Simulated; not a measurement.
Species: Fr. Configuration: [Rn] 7s(up 1, down 0).

Method: scalar-relativistic Kohn-Sham, LDA (Slater exchange, Perdew-Wang correlation), spin-polarised, spherical densities, point nucleus; computed with a radial shooting solver on a logarithmic mesh with Libxc functionals.

Energy parts (hartree):
| part | energy |
|---|---|
| total | -24246.0993 |
| kinetic | 27931.0529 |
| electron-nucleus | -60936.5047 |
| Hartree | 9174.8062 |
| exchange-correlation | -415.4537 |

Orbitals (lengths in bohr, moments of r in powers of bohr; <r^-3> diverges for s and p1/2; r(max) is where P^2 peaks):
orbital,occ.,eigenvalue (hartree),<r^-3>,r(max)
1s up,1,-3724.291,-,0.008949
1s down,1,-3724.291,-,0.008949
2s up,1,-681.3565,-,0.05253
2s down,1,-681.3564,-,0.05253
2p up,3,-575.9232,37590,0.04427
2p down,3,-575.9232,37590,0.04427
3s up,1,-168.0557,-,0.1483
3s down,1,-168.0556,-,0.1483
3p up,3,-138.3591,8918,0.1498
3p down,3,-138.3591,8918,0.1498
3d up,5,-110.3896,1039,0.1221
3d down,5,-110.3895,1039,0.1221
4s up,1,-40.62640,-,0.3316
4s down,1,-40.62629,-,0.3316
4p up,3,-30.90898,2273,0.3521
4p down,3,-30.90886,2273,0.3521
4d up,5,-20.39980,237.8,0.3562
4d down,5,-20.39967,237.8,0.3562
4f up,7,-8.98334,51.12,0.3138
4f down,7,-8.98320,51.12,0.3138
5s up,1,-8.15415,-,0.7031
5s down,1,-8.15389,-,0.7031
5p up,3,-5.27450,489.1,0.7821
5p down,3,-5.27416,489.1,0.7821
5d up,5,-2.11917,38.48,0.9077
5d down,5,-2.11864,38.49,0.9076
6s up,1,-1.05363,-,1.574
6s down,1,-1.05259,-,1.574
6p up,3,-0.45347,61.02,1.934
6p down,3,-0.45040,61.70,1.932
7s up,1,-0.09175,-,4.518
7s down,0,-0.07493,-,4.492

The highest occupied level is 7s up at -2.497 eV. Spin moment in Bohr magnetons: 1. Summed over all electrons, <r^2> = 98.47 bohr^2, which gives a Langevin (diamagnetic) susceptibility term of -78 x 10^-6 cm^3/mol. The density falls to 0.001 e/bohr^3 at r = 4.93 bohr.

The run behind this needed 0.45 s on one thread (processor not recorded).
